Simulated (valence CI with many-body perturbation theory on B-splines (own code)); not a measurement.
Forbidden lines of Fl X

Method: valence CI with perturbative core correlation (CI+MBPT): five valence electrons over a frozen Dirac-Fock core [Rn] 5f14, a basis of 7 s, 7 p, 8 d, 6 f, 4 g, 1 h functions for each j, with the one-electron correlation potential Σ1, the two-electron term Σ2, the three-electron term Σ3, Breit, model QED; selected CI, second order for the rest, scaled by the run's own slope (own B-spline code, finite nucleus).

No measured levels were compared; by estimate terms of the open shell hold to 2 to 4 % of their energy, and close levels can change places. Among the levels kept, up to 1400 cm⁻¹ of a level comes from second order outside the variational space, and about a tenth of that is noise between levels of different J, which matters for small intervals. Excitations out of the core, of the other parity, are not computed and may begin above about 41.2 eV (a cautious bound); beyond it only levels of the ground parity were kept, without lifetimes. The start configuration was taken from a lighter ion of the sequence.

Lines 51 to 100 of 120 in falling wavelength, among levels below 332690 cm⁻¹, chosen from the decays that carry over 1 % of a level's rate. Wavelengths and rates use the calculated energies, so an error of 2000 cm⁻¹ moves a line at 2234 Å by 4.5 % and its rate by three times that or more. Electric multipoles are in the length gauge, E1 and E2 with the static RPA response of the core. Weak lines are less certain than strong ones. Lines between different terms over intervals too small for the method are left out, as are lines whose strength nearly cancels.

Levels are named by their leading jj configuration (3d3/2^4 stands for four electrons in 3d with j = 3/2), which in mixed levels can hold well under half, so a name can repeat and another be missing. Letters in brackets count levels of one name in rising energy.

```tsv
λ vac (Å)	Upper	Lower	Type	A (s⁻¹)	Branch %
2234	(6d3/2^2 6d5/2^3) J=5/2 [a]	(6d3/2^3 6d5/2^2) J=5/2 [a]	M1	3.07e+03	91.0
2229	(6d3/2^3 6d5/2^2) J=7/2 [a]	(6d3/2^4 6d5/2) J=5/2	M1	7.20e+02	96.8
2184	(6d3/2^2 6d5/2^3) J=13/2	(6d3/2^3 6d5/2^2) J=11/2	M1	2.58e+02	98.5
2182	(6d3/2^3 6d5/2^2) J=3/2 [a]	(6d3/2^4 6d5/2) J=5/2	M1	1.78e+03	100.0
2175	(6d3/2^2 6d5/2^3) J=3/2 [b]	(6d3/2^3 6d5/2^2) J=7/2 [b]	E2	1.34e+01	1.2
2136	(6d3/2^2 6d5/2^3) J=3/2 [a]	(6d3/2^3 6d5/2^2) J=3/2 [a]	M1	1.52e+03	43.9
2100	(6d3/2^2 6d5/2^3) J=5/2 [b]	(6d3/2^3 6d5/2^2) J=3/2 [a]	M1	2.64e+02	14.8
2076	(6d3/2^2 6d5/2^3) J=7/2 [b]	(6d3/2^3 6d5/2^2) J=5/2 [b]	M1	1.45e+01	2.2
2058	(6d3/2^2 6d5/2^3) J=5/2 [b]	(6d3/2^3 6d5/2^2) J=7/2 [a]	M1	5.37e+02	30.2
2015	(6d3/2^2 6d5/2^3) J=7/2 [b]	(6d3/2^3 6d5/2^2) J=9/2	M1	4.26e+02	65.1
2008	(6d3/2^2 6d5/2^3) J=9/2 [b]	(6d3/2^3 6d5/2^2) J=9/2	M1	1.41e+03	55.5
2007	(6d3/2^2 6d5/2^3) J=5/2 [c]	(6d3/2^3 6d5/2^2) J=5/2 [b]	M1	6.00e+01	2.5
2002	(6d3/2^4 7s) J=1/2	(6d3/2^3 6d5/2^2) J=1/2	M1	3.09e+01	1.0
1976	(6d3/2^2 6d5/2^3) J=7/2 [c]	(6d3/2^3 6d5/2^2) J=7/2 [b]	M1	5.92e+02	42.8
1961	(6d3/2^2 6d5/2^3) J=3/2 [b]	(6d3/2^3 6d5/2^2) J=1/2	M1	1.95e+02	18.0
1934	(6d3/2^3 6d5/2^2) J=9/2	(6d3/2^4 6d5/2) J=5/2	E2	2.68e+00	39.4
1921	(6d3/2 6d5/2^4) J=5/2 [a]	(6d3/2^2 6d5/2^3) J=5/2 [a]	M1	2.95e+03	59.4
1914	(6d3/2^2 6d5/2^3) J=3/2 [b]	(6d3/2^3 6d5/2^2) J=5/2 [b]	M1	3.04e+02	28.1
1906	(6d3/2^2 6d5/2^3) J=7/2 [a]	(6d3/2^3 6d5/2^2) J=5/2 [a]	M1	4.05e+02	23.7
1884	(6d3/2^2 6d5/2^3) J=9/2 [b]	(6d3/2^3 6d5/2^2) J=11/2	M1	4.55e+02	17.9
1881	(6d3/2^3 6d5/2^2) J=5/2 [b]	(6d3/2^4 6d5/2) J=5/2	M1	2.35e+01	16.6
1881	(6d3/2^3 6d5/2^2) J=5/2 [b]	(6d3/2^4 6d5/2) J=5/2	E2	1.48e+01	10.4
1868	(6d3/2^2 6d5/2^3) J=3/2 [c]	(6d3/2^2 6d5/2^3) J=5/2 [a]	M1	1.85e+01	1.4
1837	(6d3/2^2 6d5/2^3) J=1/2 [b]	(6d3/2^3 6d5/2^2) J=1/2	M1	7.38e+02	35.8
1771	(6d3/2^2 6d5/2^3) J=7/2 [b]	(6d3/2^3 6d5/2^2) J=7/2 [a]	M1	2.24e+01	3.4
1765	(6d3/2^2 6d5/2^3) J=9/2 [b]	(6d3/2^3 6d5/2^2) J=7/2 [a]	M1	4.62e+02	18.2
1758	(6d3/2^2 6d5/2^3) J=7/2 [c]	(6d3/2^3 6d5/2^2) J=5/2 [b]	M1	2.89e+02	20.9
1755	(6d3/2 6d5/2^4) J=5/2 [a]	(6d3/2^3 6d5/2^2) J=3/2 [b]	M1	1.38e+02	2.8
1749	(6d3/2^2 6d5/2^3) J=5/2 [c]	(6d3/2^3 6d5/2^2) J=3/2 [a]	M1	3.49e+02	14.6
1723	(6d3/2^2 6d5/2^3) J=5/2 [d]	(6d3/2^2 6d5/2^3) J=5/2 [a]	M1	1.56e+03	47.9
1720	(6d3/2^2 6d5/2^3) J=5/2 [c]	(6d3/2^3 6d5/2^2) J=7/2 [a]	M1	9.94e+02	41.6
1714	(6d3/2^2 6d5/2^3) J=7/2 [c]	(6d3/2^3 6d5/2^2) J=9/2	M1	4.42e+02	31.9
1711	(6d3/2^2 6d5/2^3) J=3/2 [c]	(6d3/2^3 6d5/2^2) J=3/2 [b]	M1	2.95e+02	21.9
1688	(6d3/2^2 6d5/2^3) J=9/2 [c]	(6d3/2^3 6d5/2^2) J=7/2 [b]	M1	5.41e+02	61.5
1682	(6d3/2^3 6d5/2^2) J=7/2 [b]	(6d3/2^4 6d5/2) J=5/2	M1	3.38e+01	77.3
1678	(6d3/2^2 6d5/2^3) J=3/2 [b]	(6d3/2^3 6d5/2^2) J=3/2 [a]	M1	4.19e+02	38.8
1655	(6d3/2^2 6d5/2^3) J=3/2 [a]	(6d3/2^3 6d5/2^2) J=5/2 [a]	M1	1.14e+03	32.9
1588	(6d3/2^2 6d5/2^3) J=5/2 [d]	(6d3/2^3 6d5/2^2) J=3/2 [b]	M1	3.92e+02	12.0
1586	(6d3/2^2 6d5/2^3) J=1/2 [b]	(6d3/2^3 6d5/2^2) J=3/2 [a]	M1	1.22e+03	59.4
1493	(6d3/2^2 6d5/2^3) J=9/2 [c]	(6d3/2^3 6d5/2^2) J=9/2	E2	1.33e+01	1.5
1447	(6d3/2^2 6d5/2^3) J=7/2 [b]	(6d3/2^3 6d5/2^2) J=5/2 [a]	M1	1.17e+01	1.8
1437	(6d3/2 6d5/2^4) J=5/2 [a]	(6d3/2^3 6d5/2^2) J=7/2 [b]	M1	6.13e+01	1.2
1423	(6d3/2^2 6d5/2^3) J=9/2 [c]	(6d3/2^3 6d5/2^2) J=11/2	M1	1.61e+02	18.3
1407	(6d3/2^2 6d5/2^3) J=3/2 [c]	(6d3/2^3 6d5/2^2) J=7/2 [b]	E2	5.33e+01	4.0
1388	(6d3/2^3 6d5/2^2) J=3/2 [b]	(6d3/2^4 6d5/2) J=5/2	M1	2.16e+02	63.7
1388	(6d3/2^3 6d5/2^2) J=3/2 [b]	(6d3/2^4 6d5/2) J=5/2	E2	2.20e+01	6.5
1366	(6d3/2^2 6d5/2^3) J=3/2 [b]	(6d3/2^3 6d5/2^2) J=5/2 [a]	M1	9.05e+01	8.4
1354	(6d3/2^2 6d5/2^3) J=9/2 [c]	(6d3/2^3 6d5/2^2) J=7/2 [a]	M1	5.58e+01	6.3
1323	(6d3/2^2 6d5/2^3) J=5/2 [d]	(6d3/2^3 6d5/2^2) J=7/2 [b]	M1	1.03e+02	3.2
1318	(6d3/2 6d5/2^4) J=5/2 [a]	(6d3/2^3 6d5/2^2) J=5/2 [b]	M1	1.26e+02	2.5
```

Timing: the calculation behind this needed 22 min on one thread of Intel Xeon at 2.3 GHz. The host was shared, so the time is rough.
